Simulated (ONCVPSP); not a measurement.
PBE ONCV dataset for thorium (Th), scalar-relativistic all-electron reference.

The input file (ONCVPSP 4.0.1):

```
# ATOM AND REFERENCE CONFIGURATION
# atsym  z   nc   nv     iexc    psfile
  Th 90.00   13    4        4      upf
#
#   n    l    f
    1    0    2.00
    2    0    2.00
    2    1    6.00
    3    0    2.00
    3    1    6.00
    3    2   10.00
    4    0    2.00
    4    1    6.00
    4    2   10.00
    4    3   14.00
    5    0    2.00
    5    1    6.00
    5    2   10.00
    6    0    2.00
    6    1    6.00
    6    2    2.00
    7    0    1.50
#
# PSEUDOPOTENTIAL AND OPTIMIZATION
# lmax
    3
#
#   l,   rc,      ep,       ncon, nbas, qcut
    0    2.20    0.00    4    7    4.20
    1    2.85    0.00    3    7    6.10
    2    2.85    0.00    4    8    3.80
    3    2.30    0.02    3    7    5.40
#
# LOCAL POTENTIAL
# lloc, lpopt,  rc(5),   dvloc0
    4    3    1.60    6.00
#
# VANDERBILT-KLEINMAN-BYLANDER PROJECTORs
# l, nproj, debl
    0    3    2.20
    1    2    1.90
    2    2    3.40
    3    3    4.00
#
# MODEL CORE CHARGE
# icmod, fcfact, rcfact
    3    2.50    1.45
#
# LOG DERIVATIVE ANALYSIS
# epsh1, epsh2, depsh
   -3.00    5.00    0.02
#
# OUTPUT GRID
# rlmax, drl
    6.00    0.01
#
# TEST CONFIGURATIONS
# ncnf
    4
# nvcnf
#   n    l    f
    4
    6    0    2.00
    6    1    6.00
    6    2    2.00
    7    0    2.00
#
    4
    6    0    2.00
    6    1    6.00
    6    2    2.00
    7    0    1.00
#
    4
    6    0    2.00
    6    1    6.00
    6    2    2.00
    7    0    0.00
#
    4
    6    0    2.00
    6    1    6.00
    6    2    2.50
    7    0    1.50
#
```

Command:

```bash
oncvpsp.x < Th.dat > Th.out
```

Resulting log (shortened: citation, most of the input echo, consistency checks and plot data are left out):

```
ONCVPSP  (Optimized Norm-Conservinng Vanderbilt PSeudopotential)
scalar-relativistic version 4.0.1

#   n    l    f        energy (Ha)
    1    0    2.00    -4.0448793E+03
    2    0    2.00    -7.5013400E+02
    2    1    6.00    -6.2741819E+02
    3    0    2.00    -1.8808732E+02
    3    1    6.00    -1.5384277E+02
    3    2   10.00    -1.2321948E+02
    4    0    2.00    -4.7371634E+01
    4    1    6.00    -3.6181185E+01
    4    2   10.00    -2.4605133E+01
    4    3   14.00    -1.2211794E+01
    5    0    2.00    -1.0516178E+01
    5    1    6.00    -7.1094491E+00
    5    2   10.00    -3.4465021E+00
    6    0    2.00    -1.7922882E+00
    6    1    6.00    -9.6326112E-01
    6    2    2.00    -2.1211132E-01
    7    0    1.50    -2.5230945E-01

Reference configufation results
  iterations    22
  all-electron total energy (Ha)   -2.64475090D+04

Begin loop to  construct optimized pseudo wave functions
and semi-local pseudopoentials for all angular momenta

   Wellstate for l =  0  n =  9
     eigenvalue =   1.9477
     asymptotic potential =   2.4477
     half-point radius =  4.6742

Calculating optimized projector #   1

 for l=   0

    Fraction of norm inside rc  0.908128
    Optimizing pswf for qcut=   4.20 a_B^-1,  ecut=   8.81 Ha
    Residual kinetic energy error=  9.56D-04 Ha

    Energy error per electron        Cutoff
         Ha          eV             Ha
         0.01000     0.27211        6.52
         0.00100     0.02721        9.26
         0.00010     0.00272       23.55
         0.00001     0.00027       30.74

Calculating optimized projector #   2

 for l=   0

    Fraction of norm inside rc  0.066288
    Optimizing pswf for qcut=   4.20 a_B^-1,  ecut=   8.81 Ha
    Residual kinetic energy error=  6.64D-04 Ha

    Energy error per electron        Cutoff
         Ha          eV             Ha
         0.01000     0.27211        5.64
         0.00100     0.02721        8.46
         0.00010     0.00272       16.46
         0.00001     0.00027       30.13

Calculating optimized projector #   3

 for l=   0

    Fraction of norm inside rc  0.103929
    Optimizing pswf for qcut=   4.20 a_B^-1,  ecut=   8.81 Ha
    Residual kinetic energy error=  5.79D-03 Ha

    Energy error per electron        Cutoff
         Ha          eV             Ha
         0.01000     0.27211        8.15
         0.00100     0.02721       14.73
         0.00010     0.00272       29.07
         0.00001     0.00027       37.32

   Wellstate for l =  1  n =  8
     eigenvalue =   0.9367
     asymptotic potential =   1.4367
     half-point radius =  4.9925

Calculating optimized projector #   1

 for l=   1

    Fraction of norm inside rc  0.928158
    Optimizing pswf for qcut=   6.10 a_B^-1,  ecut=  18.58 Ha
    Residual kinetic energy error=  5.47D-09 Ha

    Energy error per electron        Cutoff
         Ha          eV             Ha
         0.01000     0.27211        6.34
         0.00100     0.02721       10.03
         0.00010     0.00272       12.47
         0.00001     0.00027       14.27

Calculating optimized projector #   2

 for l=   1

    Fraction of norm inside rc  0.211881
    Optimizing pswf for qcut=   6.10 a_B^-1,  ecut=  18.58 Ha
    Residual kinetic energy error=  1.28D-08 Ha

    Energy error per electron        Cutoff
         Ha          eV             Ha
         0.01000     0.27211        6.41
         0.00100     0.02721       10.56
         0.00010     0.00272       12.91
         0.00001     0.00027       14.79

   Wellstate for l =  2  n =  9
     eigenvalue =   3.1879
     asymptotic potential =   3.6879
     half-point radius =  4.6468

Calculating optimized projector #   1

 for l=   2

    Fraction of norm inside rc  0.508582
    Optimizing pswf for qcut=   3.80 a_B^-1,  ecut=   7.24 Ha
    Residual kinetic energy error=  6.95D-06 Ha

    Energy error per electron        Cutoff
         Ha          eV             Ha
         0.01000     0.27211        3.21
         0.00100     0.02721        4.40
         0.00010     0.00272        5.30
         0.00001     0.00027        6.87

Calculating optimized projector #   2

 for l=   2

    Fraction of norm inside rc  0.190855
    Optimizing pswf for qcut=   3.80 a_B^-1,  ecut=   7.24 Ha
    Residual kinetic energy error=  2.72D-03 Ha

    Energy error per electron        Cutoff
         Ha          eV             Ha
         0.01000     0.27211        5.90
         0.00100     0.02721        9.31
         0.00010     0.00272       33.37
         0.00001     0.00027       39.03

WARNING wellstate: localized bound state found for n= 5 l= 3
WARNING this state with energy -0.24527254
WARNING will be used for the first projector

   Wellstate for l =  3  n =  8
     eigenvalue =   3.7547
     asymptotic potential =   4.2547
     half-point radius =  3.8674

   Wellstate for l =  3  n = 10
     eigenvalue =   7.7547
     asymptotic potential =   8.2547
     half-point radius =  3.9982

Calculating optimized projector #   1

 for l=   3

    Fraction of norm inside rc  0.851034
    Optimizing pswf for qcut=   5.40 a_B^-1,  ecut=  14.56 Ha
    Residual kinetic energy error=  2.93D-03 Ha

    Energy error per electron        Cutoff
         Ha          eV             Ha
         0.01000     0.27211       13.28
         0.00100     0.02721       27.44
         0.00010     0.00272       59.36

Calculating optimized projector #   2

 for l=   3

    Fraction of norm inside rc  0.178652
    Optimizing pswf for qcut=   5.40 a_B^-1,  ecut=  14.56 Ha
    Residual kinetic energy error=  1.04D-01 Ha

    Energy error per electron        Cutoff
         Ha          eV             Ha
         0.01000     0.27211       45.99
         0.00100     0.02721       70.06

Calculating optimized projector #   3

 for l=   3

    Fraction of norm inside rc  0.120602
    Optimizing pswf for qcut=   5.40 a_B^-1,  ecut=  14.56 Ha
    Residual kinetic energy error=  7.97D-01 Ha

    Energy error per electron        Cutoff
         Ha          eV             Ha
         0.01000     0.27211       41.73
         0.00100     0.02721       66.66
         0.00010     0.00272       92.96

Construct Vanderbilt / Kleinmman-Bylander projectors

B matrix Hermiticity error, ll=   0
   1   2    1.5521E-04
   1   3    4.0298E-04
   2   3   -1.0048E-04

  Orthonormal projector coefficients -1.1786E+01  4.0212E+00  1.0977E+00

B matrix Hermiticity error, ll=   1
   1   2   -1.8247E-04

  Orthonormal projector coefficients  1.9766E+00  7.0077E-01

B matrix Hermiticity error, ll=   2
   1   2    1.5533E-04

  Orthonormal projector coefficients  1.9209E+00  5.9242E-01

B matrix Hermiticity error, ll=   3
   1   2    3.8530E-04
   1   3    6.7710E-04
   2   3   -3.0879E-04

  Orthonormal projector coefficients -7.4368E+00 -5.2129E+00 -2.4381E+00

Model core correction analysis
  based on d2Exc/dn_idn_j

d2excae - all-electron derivatives

   -2.450749D-02   -1.955152D-02   -5.992936D-03   -1.815718D-03
   -1.955149D-02   -2.103742D-02   -1.114528D-02   -3.440825D-03
   -5.992767D-03   -1.114509D-02   -1.731999D-02   -1.574345D-02
   -1.815377D-03   -3.439667D-03   -1.574085D-02   -2.384046D-02

d2excps - pseudofunction derivatives with no core correction

   -3.684037D-02   -2.501368D-02   -7.598632D-03   -3.427426D-03
   -2.501503D-02   -2.335601D-02   -1.175498D-02   -4.152354D-03
   -7.598749D-03   -1.175477D-02   -1.729568D-02   -1.592300D-02
   -3.427837D-03   -4.151209D-03   -1.592040D-02   -2.407069D-02

rms 2nd derivative error    3.786410E-03

rmatch, rhocmatch    1.3500    2.8858

Teter function model core charge with specified parameters

d2excps - pseudofunction derivatives with core correction

   -2.502034D-02   -1.945162D-02   -6.661359D-03   -2.181313D-03
   -1.945169D-02   -1.988756D-02   -1.107672D-02   -3.725431D-03
   -6.661215D-03   -1.107653D-02   -1.709827D-02   -1.583428D-02
   -2.181012D-03   -3.724305D-03   -1.583163D-02   -2.386153D-02

rms 2nd derivative error    4.332733E-04

Pseudoatom total energy  -36.085209

Diagnostic tests using Vanderbilt-Kleinman-Bylander pseudopotentials
  1 or more projectors used as specified by nproj input data

   l    rcore       rmatch      e in        delta e   norm test  slope test

   0   2.2048342   2.2717778  -1.7922882   0.0000147   1.0000322   1.0000397
   0   2.2048342   2.2717778  -0.2523095   0.0000032   1.0000453   1.0000351
   0   2.2048342   2.2717778   1.9476906   0.0000416   1.0002571   1.0002571

   1   2.8516034   2.9381842  -0.9632611  -0.0000009   1.0000807   1.0000805
   1   2.8516034   2.9381842   0.9367389   0.0000164   1.0001278   1.0001278

   2   2.8516034   2.9381842  -0.2121113   0.0000001   1.0000207   1.0000244
   2   2.8516034   2.9381842   3.1878887   0.0000200   1.0001632   1.0001632

   3   2.3129156   2.3831408  -0.2452725  -0.0002078   0.9993714   0.9989666
   3   2.3129156   2.3831408   3.7547274  -0.0000751   0.9996224   0.9996224
   3   2.3129156   2.3831408   7.7547274  -0.0003531   1.0005231   1.0005231

 Testing for bound ghosts
   n   l    E NL Schr. Eq   E Basis Diag.   E Cutoff

       0                       -2.707020     54.33  WARNING - GHOST(-)
   1   0       -1.792274       -1.792271     54.33
   2   0       -0.252306       -0.228690     54.33

   2   1       -0.963262       -0.963188     27.59

   3   2       -0.212111       -0.211192     42.30

   4   3       -0.245480       -0.244985     72.77

 Testing for highly-localized positive-energy ghosts
       l    <radius>/rc     E Basis Diag.   E Cutoff

Test configuration 0

   n   l     f        eae           eps        diff
   1   0  2.0000-4044.87934198
   2   0  2.0000 -750.13400080
   2   1  6.0000 -627.41818585
   3   0  2.0000 -188.08732354
   3   1  6.0000 -153.84277174
   3   2 10.0000 -123.21947566
   4   0  2.0000  -47.37163404
   4   1  6.0000  -36.18118506
   4   2 10.0000  -24.60513302
   4   3 14.0000  -12.21179426
   5   0  2.0000  -10.51617825
   5   1  6.0000   -7.10944906
   5   2 10.0000   -3.44650212
   6   0  2.0000   -1.79228824   -1.79227359    1.47D-05
   6   1  6.0000   -0.96326112   -0.96326207   -9.44D-07
   6   2  2.0000   -0.21211132   -0.21211122    1.00D-07
   7   0  1.5000   -0.25230945   -0.25230627    3.18D-06

    Total energies and differences
      AE_ref= -2.64475090D+04  AE_tst= -2.64475090D+04  dif=  0.00D+00
      PS_ref= -3.60852092D+01  PS_tst= -3.60852092D+01  dif=  1.99D-13
      PSP excitation error= -1.99D-13

Test configuration 1

   n   l     f        eae           eps        diff
   1   0  2.0000-4044.77262417
   2   0  2.0000 -750.02767803
   2   1  6.0000 -627.31186251
   3   0  2.0000 -187.98095649
   3   1  6.0000 -153.73640366
   3   2 10.0000 -123.11313546
   4   0  2.0000  -47.26523905
   4   1  6.0000  -36.07479556
   4   2 10.0000  -24.49875477
   4   3 14.0000  -12.10541337
   5   0  2.0000  -10.40984848
   5   1  6.0000   -7.00316370
   5   2 10.0000   -3.34035729
   6   0  2.0000   -1.68632397   -1.68594725    3.77D-04
   6   1  6.0000   -0.85732192   -0.85732318   -1.25D-06
   6   2  2.0000   -0.11335384   -0.11343238   -7.85D-05
   7   0  2.0000   -0.16218863   -0.16213148    5.71D-05

    Total energies and differences
      AE_ref= -2.64475090D+04  AE_tst= -2.64476124D+04  dif= -1.03D-01
      PS_ref= -3.60852092D+01  PS_tst= -3.61885805D+01  dif= -1.03D-01
      PSP excitation error=  2.15D-05

Test configuration 2

   n   l     f        eae           eps        diff
   1   0  2.0000-4044.99569928
   2   0  2.0000 -750.24990932
   2   1  6.0000 -627.53409367
   3   0  2.0000 -188.20326406
   3   1  6.0000 -153.95871245
   3   2 10.0000 -123.33538833
   4   0  2.0000  -47.48758029
   4   1  6.0000  -36.29712088
   4   2 10.0000  -24.72105351
   4   3 14.0000  -12.32771647
   5   0  2.0000  -10.63197385
   5   1  6.0000   -7.22516764
   5   2 10.0000   -3.56201572
   6   0  2.0000   -1.90733958   -1.90775787   -4.18D-04
   6   1  6.0000   -1.07788458   -1.07789540   -1.08D-05
   6   2  2.0000   -0.31794368   -0.31785521    8.85D-05
   7   0  1.0000   -0.34753966   -0.34762611   -8.65D-05

    Total energies and differences
      AE_ref= -2.64475090D+04  AE_tst= -2.64473593D+04  dif=  1.50D-01
      PS_ref= -3.60852092D+01  PS_tst= -3.59354203D+01  dif=  1.50D-01
      PSP excitation error= -6.71D-05

Test configuration 3

   n   l     f        eae           eps        diff
   1   0  2.0000-4045.25366656
   2   0  2.0000 -750.50681002
   2   1  6.0000 -627.79098846
   3   0  2.0000 -188.46018540
   3   1  6.0000 -154.21563114
   3   2 10.0000 -123.59225169
   4   0  2.0000  -47.74443584
   4   1  6.0000  -36.55393882
   4   2 10.0000  -24.97782733
   4   3 14.0000  -12.58449055
   5   0  2.0000  -10.88823896
   5   1  6.0000   -7.48116931
   5   2 10.0000   -3.81739621
   6   0  2.0000   -2.16075220   -2.16228876   -1.54D-03
   6   1  6.0000   -1.32890912   -1.32900296   -9.38D-05
   6   2  2.0000   -0.54738797   -0.54711904    2.69D-04

    Total energies and differences
      AE_ref= -2.64475090D+04  AE_tst= -2.64469116D+04  dif=  5.97D-01
      PS_ref= -3.60852092D+01  PS_tst= -3.54873338D+01  dif=  5.98D-01
      PSP excitation error= -4.33D-04

Test configuration 4

   n   l     f        eae           eps        diff
   1   0  2.0000-4044.75297677
   2   0  2.0000 -750.00703364
   2   1  6.0000 -627.29123075
   3   0  2.0000 -187.96047066
   3   1  6.0000 -153.71592494
   3   2 10.0000 -123.09257319
   4   0  2.0000  -47.24491532
   4   1  6.0000  -36.05447538
   4   2 10.0000  -24.47841695
   4   3 14.0000  -12.08508640
   5   0  2.0000  -10.38967125
   5   1  6.0000   -6.98299628
   5   2 10.0000   -3.32004509
   6   0  2.0000   -1.66656555   -1.66712735   -5.62D-04
   6   1  6.0000   -0.83974899   -0.83986706   -1.18D-04
   6   2  2.5000   -0.10252597   -0.10246173    6.42D-05
   7   0  1.5000   -0.15482162   -0.15489404   -7.24D-05

    Total energies and differences
      AE_ref= -2.64475090D+04  AE_tst= -2.64475871D+04  dif= -7.81D-02
      PS_ref= -3.60852092D+01  PS_tst= -3.61632823D+01  dif= -7.81D-02
      PSP excitation error= -4.91D-05
```

Note: ghosts flagged at negative energy: s at -73.7 eV; no localised positive-energy state flagged. A true bound ghost makes a file unfit for plane-wave use.

The run took about 7.7 s on one core of a shared server CPU.
